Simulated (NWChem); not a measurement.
System: BH$_{2}$OCl$_{2}$F; SMILES of its parts FB(Cl)Cl.O

Here is an NWChem input.

```
start job
memory heap 200 mb stack 900 mb global 1100 mb
geometry units angstroms noautosym nocenter noautoz
  B      0.211647     0.034637     0.183883
  F      1.019277    -0.003523     1.268706
  Cl    -0.655582     1.583440    -0.077990
  Cl    -0.763304    -1.489536    -0.079946
  O      1.332064    -0.081768    -1.066288
  H      1.209956    -0.975227    -1.430964
  H      2.213677    -0.045841    -0.661338
end
basis spherical
  * library pcsseg-1
end
dft
  xc kt2
  iterations 150
end
property
  shielding
end
task dft property
```

Parts of the log:

```
             Northwest Computational Chemistry Package (NWChem) 7.3.0
             --------------------------------------------------------

                             Geometry "geometry" -> ""
                             -------------------------

 Output coordinates in angstroms (scale by  1.889725989 to convert to a.u.)

  No.       Tag          Charge          X              Y              Z
 ---- ---------------- ---------- -------------- -------------- --------------
    1 B                    5.0000     0.21164700     0.03463700     0.18388300
    2 F                    9.0000     1.01927700    -0.00352300     1.26870600
    3 Cl                  17.0000    -0.65558200     1.58344000    -0.07799000
    4 Cl                  17.0000    -0.76330400    -1.48953600    -0.07994600
    5 O                    8.0000     1.33206400    -0.08176800    -1.06628800
    6 H                    1.0000     1.20995600    -0.97522700    -1.43096400
    7 H                    1.0000     2.21367700    -0.04584100    -0.66133800

 Effective nuclear repulsion energy (a.u.)     285.6107724206

                              NWChem Property Module
                              ----------------------

  itol2e modified to match energy
  convergence criterion.

                                 NWChem DFT Module
                                 -----------------

 Summary of "ao basis" -> "ao basis" (spherical)
 ------------------------------------------------------------------------------
       Tag                 Description            Shells   Functions and Types
 ---------------- ------------------------------  ------  ---------------------
 B                          pcsseg-1                 7       17   3s3p1d
 F                          pcsseg-1                 7       17   3s3p1d
 Cl                         pcsseg-1                10       24   4s5p1d
 O                          pcsseg-1                 7       17   3s3p1d
 H                          pcsseg-1                 3        5   2s1p

  itol2e modified to match energy
  convergence criterion.

            General Information
            -------------------
          SCF calculation type: DFT
          Wavefunction type:  closed shell.
          No. of atoms     :     7
          No. of electrons :    58
           Alpha electrons :    29
            Beta electrons :    29
          Charge           :     0
          Spin multiplicity:     1
          Use of symmetry is: off; symmetry adaption is: off
          Maximum number of iterations: 150
          AO basis - number of functions:   109
                     number of shells:    47
          Convergence on energy requested:  1.00D-07
          Convergence on density requested:  1.00D-05
          Convergence on gradient requested:  5.00D-04

              XC Information
              --------------
                          KT2 Method XC Functional
                        Slater Exchange Functional  1.072 local
                           KT1 gradient correction  1.000 non-local
            Perdew 1991 LDA Correlation Functional  0.577 local

             Grid Information
             ----------------
          Grid used for XC integration:  fine
          Radial quadrature: Mura-Knowles
          Angular quadrature: Lebedev.
          Tag              B.-S. Rad. Rad. Pts. Rad. Cut. Ang. Pts.
          ---              ---------- --------- --------- ---------
          B                   0.85       70           9.0       590
          F                   0.50       70           9.0       590
          Cl                  1.00      123          10.0       770
          O                   0.60       70           8.0       590
          H                   0.35       60          10.0       590
          Grid pruning is: on
          Number of quadrature shells:   576
          Spatial weights used:  Erf1

      Superposition of Atomic Density Guess
      -------------------------------------

 Sum of atomic energies:       -1118.51553171

      Non-variational initial energy
      ------------------------------

 Total energy =   -1119.930793
 1-e energy   =   -2114.153563
 2-e energy   =     708.611998
 HOMO         =      -0.418527
 LUMO         =       0.063892

   convergence    iter        energy       DeltaE   RMS-Dens  Diis-err
 ---------------- ----- ----------------- --------- --------- ---------
 d= 0,ls=0.0,diis     1  -1131.1071859291 -1.42D+03  1.15D-02  1.56D+00
 d= 0,ls=0.0,diis     2  -1131.0331303996  7.41D-02  7.99D-03  1.83D+00
 d= 0,ls=0.0,diis     3  -1131.2007372961 -1.68D-01  2.24D-03  2.60D-01
 d= 0,ls=0.0,diis     4  -1131.2221874660 -2.15D-02  6.54D-04  1.50D-02
 d= 0,ls=0.0,diis     5  -1131.2232215510 -1.03D-03  2.21D-04  2.16D-03
  Resetting Diis
 d= 0,ls=0.0,diis     6  -1131.2234321340 -2.11D-04  3.39D-05  2.31D-05
 d= 0,ls=0.0,diis     7  -1131.2234345118 -2.38D-06  1.90D-05  2.04D-06
 d= 0,ls=0.0,diis     8  -1131.2234342939  2.18D-07  1.16D-05  4.41D-06
 d= 0,ls=0.0,diis     9  -1131.2234347188 -4.25D-07  1.68D-06  9.46D-08
 d= 0,ls=0.0,diis    10  -1131.2234347278 -8.99D-09  3.60D-07  2.09D-09

         Total DFT energy =    -1131.223434727841
      One electron energy =    -2118.973973859911
           Coulomb energy =      792.402456509591
    Exchange-Corr. energy =      -90.262689798151
 Nuclear repulsion energy =      285.610772420630

 Numeric. integr. density =       57.999999985863

                       DFT Final Molecular Orbital Analysis
                       ------------------------------------

 Vector   27  Occ=2.000000D+00  E=-2.953360D-01
              MO Center= -6.1D-01, -5.8D-01, -3.2D-02, r^2= 3.1D+00
   Bfn.  Coefficient  Atom+Function         Bfn.  Coefficient  Atom+Function
  ----- ------------  ---------------      ----- ------------  ---------------
    74      0.446085  4 Cl pz                77      0.369541  4 Cl pz
    50      0.237234  3 Cl pz                53      0.186451  3 Cl pz
    48      0.150880  3 Cl px                72      0.131511  4 Cl px
    24      0.123652  2 F  px                51      0.122467  3 Cl px
    65     -0.116758  4 Cl pz                68     -0.114834  4 Cl pz

 Vector   28  Occ=2.000000D+00  E=-2.767975D-01
              MO Center= -6.1D-01,  9.0D-01, -7.5D-02, r^2= 2.8D+00
   Bfn.  Coefficient  Atom+Function         Bfn.  Coefficient  Atom+Function
  ----- ------------  ---------------      ----- ------------  ---------------
    50      0.473300  3 Cl pz                53      0.394783  3 Cl pz
    74     -0.236149  4 Cl pz                77     -0.211953  4 Cl pz
    48     -0.184766  3 Cl px                51     -0.154904  3 Cl px
    41     -0.123561  3 Cl pz                44     -0.121582  3 Cl pz
    72      0.099048  4 Cl px                75      0.091330  4 Cl px

 Vector   29  Occ=2.000000D+00  E=-2.650326D-01
              MO Center= -6.3D-01,  3.9D-01, -4.3D-02, r^2= 3.5D+00
   Bfn.  Coefficient  Atom+Function         Bfn.  Coefficient  Atom+Function
  ----- ------------  ---------------      ----- ------------  ---------------
    48      0.332824  3 Cl px                49      0.273824  3 Cl py
    51      0.273039  3 Cl px                73      0.262549  4 Cl py
    52      0.231756  3 Cl py                72     -0.225925  4 Cl px
    76      0.225880  4 Cl py                75     -0.188047  4 Cl px
    50      0.172691  3 Cl pz                53      0.141977  3 Cl pz

 Vector   30  Occ=0.000000D+00  E=-5.026710D-02
              MO Center=  1.8D+00, -5.4D-01, -1.0D+00, r^2= 3.2D+00
   Bfn.  Coefficient  Atom+Function         Bfn.  Coefficient  Atom+Function
  ----- ------------  ---------------      ----- ------------  ---------------
   106     -0.773649  7 H  s                101     -0.748230  6 H  s
    85      0.705030  5 O  s                 84      0.222869  5 O  s
    92      0.216435  5 O  px               105     -0.189600  7 H  s
   100     -0.186619  6 H  s                 93     -0.177929  5 O  py
     3      0.142644  1 B  s                 12     -0.133588  1 B  pz

 Vector   31  Occ=0.000000D+00  E= 1.930798D-02
              MO Center=  1.5D+00, -6.5D-01, -1.0D+00, r^2= 3.7D+00
   Bfn.  Coefficient  Atom+Function         Bfn.  Coefficient  Atom+Function
  ----- ------------  ---------------      ----- ------------  ---------------
   101      1.319126  6 H  s                106     -1.142093  7 H  s
     3     -0.410286  1 B  s                 93      0.340335  5 O  py
    94      0.311079  5 O  pz                92      0.266293  5 O  px
    76      0.240727  4 Cl py               100      0.240780  6 H  s
   105     -0.222200  7 H  s                 62      0.204616  4 Cl s

 Vector   32  Occ=0.000000D+00  E= 5.487357D-02
              MO Center= -3.8D-01, -1.1D-01,  1.5D-01, r^2= 3.8D+00
   Bfn.  Coefficient  Atom+Function         Bfn.  Coefficient  Atom+Function
  ----- ------------  ---------------      ----- ------------  ---------------
     3      1.247872  1 B  s                 10     -0.697640  1 B  px
    62     -0.673462  4 Cl s                 76     -0.629565  4 Cl py
    52      0.567705  3 Cl py                38     -0.559432  3 Cl s
     7     -0.447550  1 B  px                 2      0.400904  1 B  s
   101      0.336551  6 H  s                 61     -0.234402  4 Cl s

     Multipole analysis of the density
     ---------------------------------

     L   x y z        total         alpha         beta         nuclear
     -   - - -        -----         -----         ----         -------
     0   0 0 0     -0.000000    -29.000000    -29.000000     58.000000

[...]

          -----------------------------------------
          Chemical Shielding Tensors (GIAO, in ppm)
          -----------------------------------------

                                NWChem CPHF Module
                                ------------------

  scftype          =     RHF
  nclosed          =       29
  nopen            =        0
  variables        =     2320
  # of vectors     =        3
  tolerance        = 0.10D-03
  level shift      = 0.00D+00
  max iterations   =       50
  max subspace     =       30

 SCF residual:    1.7541163284651313E-005

Iterative solution of linear equations
  No. of variables     2320
  No. of equations        3
  Maximum subspace       30
        Iterations       50
       Convergence  1.0D-04

   iter   nsub   residual    time
   ----  ------  --------  ---------
     1      3    5.19D-06      46.9

      Atom:    1  B
        Diamagnetic
    192.5452     -0.4152      2.7915
     -0.4152    198.6600      0.4248
      2.7915      0.4248    190.2278

        Paramagnetic
   -107.6012     -3.6374      6.4072
     -3.6374    -98.9946     -4.3368
      6.4072     -4.3368   -105.6727

        Total Shielding Tensor
     84.9440     -4.0526      9.1987
     -4.0526     99.6654     -3.9120
      9.1987     -3.9120     84.5551

           isotropic =      89.7215
          anisotropy =      20.1035

          Principal Components and Axis System
                 1           2           3
              103.1238     90.4919     75.5487

      1        -0.3747      0.6079     -0.7000
      2         0.8522      0.5232     -0.0018
      3        -0.3652      0.5972      0.7142

      Atom:    2  F
        Diamagnetic
    474.4295     -0.2179     13.4505
     -0.2179    462.8546     -0.2009
     13.4505     -0.2009    484.3921

        Paramagnetic
   -162.1253     -3.1484    -33.2878
     -3.1484   -258.1548     -4.4403
    -33.2878     -4.4403   -228.4267

        Total Shielding Tensor
    312.3042     -3.3664    -19.8373
     -3.3664    204.6999     -4.6412
    -19.8373     -4.6412    255.9653

           isotropic =     257.6565
          anisotropy =      91.4407

          Principal Components and Axis System
                 1           2           3
              318.6169    250.3295    204.0229

      1         0.9536      0.2969      0.0507
      2        -0.0159     -0.1183      0.9929
      3        -0.3007      0.9476      0.1081

      Atom:    3  Cl
        Diamagnetic
   1148.9505     -3.8842      0.1951
     -3.8842   1154.9125     -0.5526
      0.1951     -0.5526   1146.3896

        Paramagnetic
   -374.3795    -70.3820    -12.9663
    -70.3820   -179.8215    -24.1753
    -12.9663    -24.1753   -371.1407

        Total Shielding Tensor
    774.5710    -74.2662    -12.7712
    -74.2662    975.0909    -24.7279
    -12.7712    -24.7279    775.2489

           isotropic =     841.6369
          anisotropy =     239.4816

          Principal Components and Axis System
                 1           2           3
             1001.2913    784.8421    738.7774

      1        -0.3057     -0.4943      0.8137
      2         0.9482     -0.0805      0.3074
      3        -0.0865      0.8655      0.4933

      Atom:    4  Cl
        Diamagnetic
   1149.4196      4.1834     -0.1009
      4.1834   1154.0871      0.8872
     -0.1009      0.8872   1146.4390

        Paramagnetic
   -387.7667    105.7138    -36.0434
    105.7138   -176.0601     47.3203
    -36.0434     47.3203   -417.0586

        Total Shielding Tensor
    761.6529    109.8972    -36.1443
    109.8972    978.0270     48.2075
    -36.1443     48.2075    729.3805

           isotropic =     823.0201
          anisotropy =     306.3755

          Principal Components and Axis System
                 1           2           3
             1027.2705    772.8550    668.9349

      1         0.3680     -0.6521      0.6628
      2         0.9239      0.1760     -0.3397
      3         0.1049      0.7374      0.6673

      Atom:    5  O
        Diamagnetic
    393.3773      0.7559     -1.6151
      0.7559    384.0349      8.8905
     -1.6151      8.8905    382.0949

        Paramagnetic
   -157.2453     14.9922    -58.6403
     14.9922   -202.9023     14.0975
    -58.6403     14.0975   -163.2354

        Total Shielding Tensor
    236.1320     15.7481    -60.2554
     15.7481    181.1326     22.9880
    -60.2554     22.9880    218.8596

           isotropic =     212.0414
          anisotropy =     114.6365

          Principal Components and Axis System
                 1           2           3
              288.4657    202.4258    145.2327

      1         0.7506      0.4225      0.5081
      2        -0.0312      0.7907     -0.6114
      3        -0.6601      0.4430      0.6067

      Atom:    6  H
        Diamagnetic
     24.4039      2.7057     -3.3281
      2.7057     34.9450      8.5639
     -3.3281      8.5639     25.2364

        Paramagnetic
      0.6576     -0.4491      1.3296
     -0.4491     -3.0164     -2.2851
      1.3296     -2.2851     -0.7380

        Total Shielding Tensor
     25.0615      2.2566     -1.9985
      2.2566     31.9287      6.2788
     -1.9985      6.2788     24.4984

           isotropic =      27.1629
          anisotropy =      12.6608

          Principal Components and Axis System
                 1           2           3
               35.6034     26.4342     19.4510

      1         0.0967      0.8842      0.4570
      2         0.8738      0.1445     -0.4644
      3         0.4766     -0.4442      0.7586

      Atom:    7  H
        Diamagnetic
     41.4699      0.9655      3.6295
      0.9655     19.8063      1.5684
      3.6295      1.5684     24.5745

        Paramagnetic
     -4.5102      0.6316     -1.3419
      0.6316      2.1914     -0.2015
     -1.3419     -0.2015     -0.9609

        Total Shielding Tensor
     36.9597      1.5972      2.2876
      1.5972     21.9977      1.3669
      2.2876      1.3669     23.6136

           isotropic =      27.5237
          anisotropy =      15.0401

          Principal Components and Axis System
                 1           2           3
               37.5504     23.8077     21.2130

      1         0.9783     -0.2063     -0.0190
      2         0.1156      0.4673      0.8765
      3         0.1719      0.8597     -0.4810
```

Level: KT2/pcSseg-1, GIAO. All runs use the structure optimised with PBE0/def2-SVP. The printed shielding anisotropy is the first printed principal value minus the mean of the other two.
